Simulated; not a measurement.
Reactions of C₂H₁₀ClGeNSi (`CC[N]([GeH3])[SiH2]Cl`).

Calculated with an electronic-structure code (gas phase, PBE0-D4/def2-TZVP geometries, no zero-point term in ΔE). CCSD(T)/CBS adds triple-zeta CCSD(T) − MP2 to the extrapolated MP2 energy (def2 sets, frozen cores). This one scheme is used for every species. DFT in def2-TZVPP. For Ge, Se outer-core shells are correlated without core-valence functions, which leaves a few kJ/mol of doubt a bond. Scalar relativity is left out up to krypton. One conformer a species, not always the lowest.

```json
{"reaction": "`CC[N]([GeH3])[SiH2]Cl` + `N[SiH3]` → `[SiH3]N[SiH2]Cl` + `CC[NH][GeH3]`", "CCSD(T)/CBS(def2) (kcal/mol)": "?"}
{"reaction": "`CC[N]([GeH3])[SiH2]Cl` + `NC=O` → `O=C[NH][GeH3]` + `CCN[SiH2]Cl`", "CCSD(T)/CBS(def2) (kcal/mol)": "?"}
{"reaction": "`CC[N]([GeH3])[SiH2]Cl` + `C[SiH](N)Cl` → `C[SiH](Cl)N[SiH2]Cl` + `CC[NH][GeH3]`", "CCSD(T)/CBS(def2) (kcal/mol)": "?"}
{"reaction": "`CC[N]([GeH3])[SiH2]Cl` + `C=C[Si](Cl)(Cl)Cl` → `Cl[SiH2]/C=C\\[Si](Cl)(Cl)Cl` + `CC[NH][GeH3]`", "CCSD(T)/CBS(def2) (kcal/mol)": "21.4"}
{"reaction": "`CC[N]([GeH3])[SiH2]Cl` + `CC(N)=O` → `CC(=O)N[SiH2]Cl` + `CC[NH][GeH3]`", "CCSD(T)/CBS(def2) (kcal/mol)": "3.3"}
{"reaction": "`CC[N]([GeH3])[SiH2]Cl` + `O=C[SeH]` → `O=C[Se][GeH3]` + `CCN[SiH2]Cl`", "CCSD(T)/CBS(def2) (kcal/mol)": "-13.7"}
{"reaction": "`CC[N]([GeH3])[SiH2]Cl` + `CC#CS` → `CC#C[S][GeH3]` + `CCN[SiH2]Cl`", "CCSD(T)/CBS(def2) (kcal/mol)": "-9.3"}
{"reaction": "`CC[N]([GeH3])[SiH2]Cl` + `C[SeH]` → `C[Se][GeH3]` + `CCN[SiH2]Cl`", "CCSD(T)/CBS(def2) (kcal/mol)": "-11.1"}
{"reaction": "`CC[N]([GeH3])[SiH2]Cl` + `N[SiH3]` → `N[SiH2][SiH2]Cl` + `CC[NH][GeH3]`", "CCSD(T)/CBS(def2) (kcal/mol)": "19.8"}
{"reaction": "`CC[N]([GeH3])[SiH2]Cl` + PH₃ → `P[SiH2]Cl` + `CC[NH][GeH3]`", "CCSD(T)/CBS(def2) (kcal/mol)": "14.3"}
```

Q: Fill in the missing values. (Estimate.)

A: The calculation gave: `CC[N]([GeH3])[SiH2]Cl` + `N[SiH3]` → `[SiH3]N[SiH2]Cl` + `CC[NH][GeH3]`: +1.3 kcal/mol; `CC[N]([GeH3])[SiH2]Cl` + `NC=O` → `O=C[NH][GeH3]` + `CCN[SiH2]Cl`: -1.5 kcal/mol; `CC[N]([GeH3])[SiH2]Cl` + `C[SiH](N)Cl` → `C[SiH](Cl)N[SiH2]Cl` + `CC[NH][GeH3]`: +2.2 kcal/mol.

Largest T1 diagnostic: 0.016, for `NC=O`.

Wall-clock times of runs on species here (4 to 16 atoms): PBE0-D4/def2-TZVPP single point (22 runs), 0.3 to 5.5 s each on 2 to 4 threads, plus one NVIDIA H100 GPU for 4 of the runs; PBE0-D4/def2-TZVP relaxation (22 runs), 1.9 to 90 s each on 2 to 4 threads, plus one NVIDIA H100 GPU for 6 of the runs; CCSD(T)/def2-TZVPP single point (22 runs), 1 s to 7.2 min each on 2 to 4 threads, plus one NVIDIA H100 GPU for 6 of the runs; PBE0-D4/def2-TZVP vibrational analysis (17 runs), 7 s to 3.3 min each on 2 to 4 threads, plus one NVIDIA H100 GPU for 3 of the runs. They ran on various AMD EPYC, Arm Neoverse and Intel Xeon processors (where recorded). Some hosts and some GPUs were shared, and the program was a development build.
